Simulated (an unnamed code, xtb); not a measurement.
Final energies of C2H8OSi, multiplicity 1 in kcal/mol relative to the start "C[SiH](C)O", each level at its own relaxed geometry (xtb for GFN2-xTB, else the unnamed code in def2-TZVP; the unnamed code runs restricted). An optimiser finds the nearest stationary point, so a lower structure may exist.

Each isomer stands in the conformation that its start led to.

The structure taken as zero, at PBE0/def2-TZVP:

```xyz
12

C      1.5609    -0.2544     0.3118
C     -1.4193    -0.7269    -0.2352
O     -0.3513     1.9400     0.2379
Si     0.0046     0.4664    -0.4280
H      1.4351    -0.4745     1.3761
H      2.3988     0.4388     0.2068
H      1.8313    -1.1886    -0.1887
H     -1.6106    -0.9575     0.8170
H     -1.2064    -1.6703    -0.7463
H     -2.3354    -0.3119    -0.6622
H     -0.5291     1.9726     1.1782
H      0.2212     0.7663    -1.8674
```
Charge 0, spin multiplicity 1.

```
start             ends at PBE0 as  GFN2-xTB   PBE  PBE0
----------------  ---------------  --------  ----  ----
C[SiH2]CO         same bonds (C1)      39.4  46.6   ___
CC[SiH2]O         same bonds (C1)      -4.4  13.9   ___
OCC[SiH3]         same bonds (C1)      31.1  52.4   ___
CO[SiH2]C         same bonds (Cs)      -2.1  22.2   ___
C[SiH](C)O        same bonds (Cs)       0.0   0.0   0.0
COC[SiH3]         same bonds (Cs)      34.6  64.4  66.4
C[C@@H](O)[SiH3]  same bonds (C1)      32.0  54.9  56.8
```

### Question
Estimate the withheld PBE0 energies.

### Answer

- C[SiH2]CO, PBE0: 48.4
- CC[SiH2]O, PBE0: 14.0
- OCC[SiH3], PBE0: 53.6
- CO[SiH2]C, PBE0: 22.6
